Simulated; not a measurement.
Born–Oppenheimer molecular dynamics of F₂GeH₆OSi (11 atoms, charge 0, multiplicity 1). It starts at the highest image of a converged band. Of that band: The profile has 2 maxima (images 2, 4) with wells between them (image 3): this band takes more than one step, which may be the mechanism or a detour left from its start path. Neighbouring images differ by up to 1.3 eV, so the band resolves the path poorly. A vibrational analysis at the climbing image gives one clearly imaginary mode, 1217i cm⁻¹: a first-order saddle point.

The calculation used RKS PBE-D4/def2-SVP.

```yaml
ensemble: NVE (velocity Verlet)
time_step: 0.5 fs
steps_asked: 200
starting_velocities_drawn_for: 300 K
seed: 2560
```

Frames 5 fs apart, positions in Å.

Velocities at 40 fs (Å/ps):

```
Ge -3.21 -2.39 -2.65
H 46.73 66.02 50.84
H -13.96 -15.51 -21.96
F -2.41 0.85 6.22
F 9.26 -3.40 -5.23
O -7.94 1.68 4.20
Si 5.33 3.10 1.43
H 0.04 15.09 -10.97
H 24.17 -7.09 -1.01
H -7.63 -2.27 -15.11
H 30.21 50.70 64.15
```

```xyz
11
Properties=species:S:1:pos:R:3 time_fs=40 energy_less_start_eV=-1.020 T=1177
Ge -0.268 0.021 -0.111
H 0.682 2.606 3.246
H 0.893 -0.160 0.867
F -0.252 1.682 -0.539
F -0.556 -0.774 -1.684
O -1.653 -0.395 0.739
Si -3.002 -1.172 0.154
H -2.714 -2.175 -0.932
H -3.681 -1.856 1.294
H -3.888 -0.115 -0.537
H 0.107 2.146 3.304
11
Properties=species:S:1:pos:R:3 time_fs=45 energy_less_start_eV=-1.100 T=1245
Ge -0.282 0.009 -0.127
H 0.883 2.908 3.504
H 0.908 -0.282 0.747
F -0.264 1.691 -0.509
F -0.506 -0.789 -1.705
O -1.698 -0.387 0.771
Si -2.984 -1.157 0.156
H -2.690 -2.114 -0.960
H -3.581 -1.890 1.310
H -3.901 -0.174 -0.548
H 0.290 2.425 3.619
11
Properties=species:S:1:pos:R:3 time_fs=50 energy_less_start_eV=-1.122 T=1265
Ge -0.293 -0.003 -0.147
H 1.080 3.207 3.756
H 1.033 -0.459 0.604
F -0.277 1.705 -0.482
F -0.450 -0.799 -1.715
O -1.731 -0.369 0.821
Si -2.986 -1.151 0.148
H -2.608 -2.102 -0.951
H -3.541 -1.918 1.331
H -3.937 -0.231 -0.477
H 0.476 2.706 3.937
11
Properties=species:S:1:pos:R:3 time_fs=55 energy_less_start_eV=-1.138 T=1278
Ge -0.301 -0.016 -0.166
H 1.235 3.470 4.024
H 1.035 -0.580 0.375
F -0.290 1.719 -0.455
F -0.395 -0.805 -1.720
O -1.734 -0.336 0.874
Si -3.005 -1.160 0.138
H -2.495 -2.114 -0.917
H -3.560 -1.931 1.291
H -4.068 -0.197 -0.416
H 0.704 3.021 4.238
11
Properties=species:S:1:pos:R:3 time_fs=60 energy_less_start_eV=-0.935 T=1104
Ge -0.308 -0.027 -0.183
H 1.440 3.775 4.271
H 1.007 -0.635 0.196
F -0.302 1.726 -0.427
F -0.343 -0.809 -1.726
O -1.720 -0.297 0.914
Si -3.033 -1.172 0.129
H -2.410 -2.093 -0.876
H -3.640 -1.972 1.235
H -4.117 -0.218 -0.345
H 0.880 3.294 4.559
11
Properties=species:S:1:pos:R:3 time_fs=65 energy_less_start_eV=-0.771 T=963
Ge -0.315 -0.035 -0.198
H 1.619 4.057 4.527
H 1.087 -0.652 0.191
F -0.314 1.724 -0.400
F -0.301 -0.814 -1.741
O -1.706 -0.267 0.930
Si -3.058 -1.182 0.131
H -2.378 -2.048 -0.879
H -3.736 -2.041 1.182
H -4.094 -0.266 -0.327
H 1.083 3.588 4.871
11
Properties=species:S:1:pos:R:3 time_fs=70 energy_less_start_eV=-0.827 T=1011
Ge -0.319 -0.041 -0.208
H 1.778 4.321 4.801
H 1.070 -0.555 0.301
F -0.324 1.712 -0.375
F -0.269 -0.818 -1.767
O -1.706 -0.254 0.918
Si -3.074 -1.190 0.147
H -2.403 -1.998 -0.934
H -3.775 -2.090 1.113
H -4.117 -0.219 -0.417
H 1.306 3.901 5.164
11
Properties=species:S:1:pos:R:3 time_fs=75 energy_less_start_eV=-0.925 T=1095
Ge -0.320 -0.044 -0.214
H 1.980 4.624 5.040
H 0.972 -0.398 0.476
F -0.332 1.694 -0.355
F -0.244 -0.822 -1.796
O -1.725 -0.263 0.881
Si -3.080 -1.188 0.168
H -2.478 -1.947 -0.988
H -3.771 -2.129 1.092
H -4.061 -0.213 -0.483
H 1.486 4.175 5.492
11
Properties=species:S:1:pos:R:3 time_fs=80 energy_less_start_eV=-0.937 T=1105
Ge -0.320 -0.046 -0.217
H 2.145 4.893 5.309
H 0.940 -0.294 0.690
F -0.341 1.677 -0.340
F -0.226 -0.820 -1.821
O -1.761 -0.294 0.825
Si -3.079 -1.178 0.186
H -2.566 -1.930 -1.011
H -3.740 -2.144 1.144
H -3.983 -0.240 -0.466
H 1.703 4.483 5.790
11
Properties=species:S:1:pos:R:3 time_fs=85 energy_less_start_eV=-0.909 T=1082
Ge -0.318 -0.048 -0.218
H 2.311 5.163 5.583
H 0.862 -0.265 0.788
F -0.350 1.665 -0.334
F -0.211 -0.813 -1.832
O -1.796 -0.336 0.759
Si -3.077 -1.170 0.201
H -2.636 -1.981 -1.001
H -3.671 -2.088 1.219
H -4.056 -0.171 -0.418
H 1.918 4.789 6.083
11
Properties=species:S:1:pos:R:3 time_fs=90 energy_less_start_eV=-0.934 T=1104
Ge -0.314 -0.052 -0.216
H 2.503 5.458 5.819
H 0.781 -0.331 0.759
F -0.359 1.663 -0.336
F -0.200 -0.798 -1.828
O -1.804 -0.370 0.694
Si -3.090 -1.169 0.202
H -2.709 -2.070 -0.950
H -3.611 -2.000 1.331
H -4.150 -0.157 -0.282
H 2.107 5.071 6.414
11
Properties=species:S:1:pos:R:3 time_fs=95 energy_less_start_eV=-1.147 T=1286
Ge -0.310 -0.055 -0.214
H 2.661 5.720 6.106
H 0.855 -0.496 0.728
F -0.368 1.669 -0.346
F -0.191 -0.777 -1.812
O -1.774 -0.389 0.636
Si -3.129 -1.179 0.193
H -2.810 -2.164 -0.892
H -3.574 -1.915 1.451
H -4.206 -0.235 -0.108
H 2.331 5.386 6.694
```

Of the whole run (100 fs, mean temperature of the second half 1132 K): The conserved energy stayed within 0.087 meV per atom of its start (net change -0.047 meV per atom), so the integration is sound. The kinetic energy rose, since the run started high on the potential surface and went downhill. It ends in pieces (F2GeH4OSi + H2), so much of that is their flight and rotation, not heat. A run of 0.1 ps of so small a system gives no equilibrium averages. The orbitals stay closed-shell, which can raise the energy where a bond breaks towards radicals; this wasn't checked here.

The run took 3.8 min on 4 threads of Arm Neoverse V2, with other jobs on the host, peak memory 0.18 GiB.
